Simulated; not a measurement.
Values are calculated unless marked as measured or tabulated.
All-electron atom: Db31+ in [Kr] 4d10 4f14 5s2 5p(1/2: 1, 3/2: 4) 5d(3/2: 4, 5/2: 3) (not the ground configuration).

Level of theory: Dirac Kohn-Sham, PBE, spin-unpolarised, spherical densities, finite nucleus; Fermi nuclear charge, rms radius 5.96 fm (estimated from 0.836 A^(1/3) + 0.57 fm) (a radial shooting solver on a logarithmic mesh with Libxc functionals).

Energy parts (Ry):
total: -78599.5334
kinetic: 105362.2050
electron-nucleus: -206194.3997
Hartree: 23388.7034
exchange-correlation: -1156.0421

Orbitals (lengths in bohr, moments of r in powers of bohr; <r^-3> diverges for s and p1/2; r(max) is where P^2 peaks):
| orbital | occ. | eigenvalue (Ry) | <r> | <r^4> | <r^-3> | r(max) | small-component weight |
|---|---|---|---|---|---|---|---|
| 1s1/2 | 2 | -11907.18 | 0.01106 | 9.346e-08 | - | 0.006218 | 1.75e-01 |
| 2s1/2 | 2 | -2400.624 | 0.04547 | 0.00001173 | - | 0.03911 | 4.24e-02 |
| 2p1/2 | 2 | -2333.006 | 0.03592 | 6.343e-06 | - | 0.02654 | 4.28e-02 |
| 2p3/2 | 4 | -1776.453 | 0.04809 | 0.00001575 | 57780 | 0.03734 | 3.39e-02 |
| 3s1/2 | 2 | -680.4070 | 0.1194 | 0.0004169 | - | 0.1115 | 1.48e-02 |
| 3p1/2 | 2 | -648.2511 | 0.1110 | 0.0003421 | - | 0.1021 | 1.49e-02 |
| 3p3/2 | 4 | -515.4634 | 0.1327 | 0.0006589 | 15250 | 0.1232 | 1.22e-02 |
| 3d3/2 | 4 | -465.1344 | 0.1135 | 0.0004022 | 2749 | 0.09364 | 1.21e-02 |
| 3d5/2 | 6 | -440.6818 | 0.1196 | 0.0004787 | 1933 | 0.09897 | 1.15e-02 |
| 4s1/2 | 2 | -233.7000 | 0.2558 | 0.007829 | - | 0.2464 | 5.72e-03 |
| 4p1/2 | 2 | -218.3890 | 0.2518 | 0.007648 | - | 0.2409 | 5.63e-03 |
| 4p3/2 | 4 | -181.0800 | 0.2914 | 0.01341 | 4394 | 0.2797 | 4.62e-03 |
| 4d3/2 | 4 | -157.1007 | 0.2832 | 0.01290 | 768.4 | 0.2656 | 4.40e-03 |
| 4d5/2 | 6 | -150.6343 | 0.2940 | 0.01484 | 523.5 | 0.2759 | 4.18e-03 |
| 4f5/2 | 6 | -119.2421 | 0.2731 | 0.01241 | 140.4 | 0.2271 | 3.85e-03 |
| 4f7/2 | 8 | -117.3645 | 0.2781 | 0.01323 | 128.9 | 0.2314 | 3.75e-03 |
| 5s1/2 | 2 | -101.9620 | 0.4958 | 0.1026 | - | 0.4877 | 2.25e-03 |
| 5p1/2 | 1 | -95.17018 | 0.5032 | 0.1108 | - | 0.4930 | 2.17e-03 |
| 5p3/2 | 4 | -83.62199 | 0.5667 | 0.1759 | 1401 | 0.5592 | 1.84e-03 |
| 5d3/2 | 4 | -73.25641 | 0.5861 | 0.2081 | 233.9 | 0.5736 | 1.68e-03 |
| 5d5/2 | 3 | -71.30245 | 0.6026 | 0.2315 | 160.4 | 0.5910 | 1.62e-03 |

The highest occupied level is 5d5/2 at -970.12 eV. The density falls to 0.001 e/bohr^3 at r = 1.42 bohr.

The run behind this took 0.16 s of wall time on one thread (processor not recorded).
